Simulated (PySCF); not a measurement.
Substituent chemical shifts

Parent skeleton `[N:1]#[C:2][C:3]1=[CH:4][SiH2:5][CH:6]1[F:7]`; one hydrogen on atom 6 is replaced by X. Hydrogens on one atom are averaged.

All values are calculated (PySCF): shieldings: GIAO PBE0/pcSseg-1, geometry: GFN2-xTB. Rapidly exchanging positions averaged, no solvent model, single conformer, non-relativistic Hamiltonian.

Chemical shifts δ = σref − σ; 15N against NH3; TMS for 13C and 29Si and 1H; CFCl3 for 19F, all at this level.

Question: Give δ (ppm) for X = CH2NH2, CN, iPr, allyl, CH2SiH3, ethynyl.

Answer: 
| X | SMILES | N1 | C2 | C3 | C4 | Si5 | C6 | F7 | H(C4) | H(Si5) |
| --- | --- | --- | --- | --- | --- | --- | --- | --- | --- | --- |
| CH2NH2 | N#CC1=C[SiH2][C@]1(F)CN | 327.6 | 118.1 | 142.2 | 169.6 | -34.9 | 109.2 | -188.8 | 7.63 | 5.12 |
| CN | N#CC1=C[SiH2][C@@]1(F)C#N | 337.2 | 117.5 | 144.2 | 168.0 | -21.7 | 86.5 | -198.9 | 7.51 | 5.15 |
| iPr | CC(C)[C@]1(F)[SiH2]C=C1C#N | 331.1 | 118.3 | 149.2 | 167.1 | -37.5 | 113.0 | -177.0 | 7.52 | 4.90 |
| allyl | C=CC[C@]1(F)[SiH2]C=C1C#N | 332.4 | 118.0 | 149.4 | 165.6 | -33.7 | 108.2 | -186.8 | 7.49 | 4.82 |
| CH2SiH3 | N#CC1=C[SiH2][C@]1(F)C[SiH3] | 332.6 | 117.7 | 151.7 | 163.8 | -29.3 | 105.3 | -176.6 | 7.37 | 4.91 |
| ethynyl | C#C[C@]1(F)[SiH2]C=C1C#N | 333.2 | 118.1 | 147.5 | 165.9 | -24.1 | 92.5 | -183.7 | 7.41 | 5.05 |

Question: Which position responds most, and to which substituents?

Answer: C6: from 86.5 ppm with CN to 113.0 ppm with iPr.

Unscaled 19F shifts against computed CFCl3 carry errors that often reach 10 to 50 ppm. Experimental scales use liquid or dissolved standards, which lie at an offset from isolated NH3 (liquid NH3: subtract about 20 ppm). Unscaled 15N shifts of sp2 nitrogen come out 20 to 40 ppm too high even then.

Timing: 6 timed runs behind this (PBE0/pcSseg-1 NMR shielding; inputs of 12 to 20 atoms) needed 26 to 55 s of wall time each (median 39 s), on one thread of Arm Neoverse V1 or Arm Neoverse V2. The hosts were shared, so the times are rough.
